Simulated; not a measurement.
Values are calculated unless marked as measured or tabulated.
The curium ion Cm3+, 93 electrons, occupied as [Rn] 5f7. Code: a radial shooting solver on a logarithmic mesh with Libxc functionals. Model: scalar-relativistic Kohn-Sham, Slater X-alpha with alpha = 0.807, spin-unpolarised, spherical densities, point nucleus.

Radial electron density D(r) = 4 pi r^2 rho(r):

r (bohr),D(r) (e/bohr)
0.0008092,21.59
0.0009345,25.86
0.001079,30.86
0.001256,37.00
0.001451,43.72
0.001676,51.35
0.001935,59.89
0.002253,69.84
0.002602,80.04
0.003005,90.75
0.00347,101.7
0.00404,112.9
0.004666,122.7
0.005388,130.9
0.006223,137.0
0.007245,140.4
0.008367,140.6
0.009662,137.8
0.01116,133.0
0.01299,127.2
0.015,123.4
0.01733,123.6
0.02001,129.5
0.0233,142.6
0.0269,159.5
0.03107,176.7
0.03588,188.8
0.04177,190.9
0.04824,181.8
0.05572,166.6
0.06434,154.2
0.07491,153.3
0.08651,165.4
0.09991,180.9
0.1154,185.5
0.1343,169.7
0.1551,142.1
0.1792,120.6
0.2069,118.4
0.2409,130.9
0.2782,136.6
0.3213,122.3
0.371,92.86
0.4319,63.71
0.4988,49.62
0.5761,46.08
0.6653,43.87
0.7745,37.44
0.8945,29.08
1.033,21.88
1.193,16.92
1.389,13.02
1.604,9.557
1.852,6.225
2.139,3.469
2.491,1.538
2.876,0.5778
3.322,0.1734
3.836,0.04073
4.466,0.006628
5.158,0.0008902

D(r) has 4 maxima, at r = 0.00785, 0.0398, 0.112, 0.272 bohr, and minima at 0.0161, 0.0703, 0.196 bohr, inside which lie 1.83, 10.81, 30.24 electrons.

Run time: the calculation behind this took 0.18 s of wall time on one thread (processor not recorded).
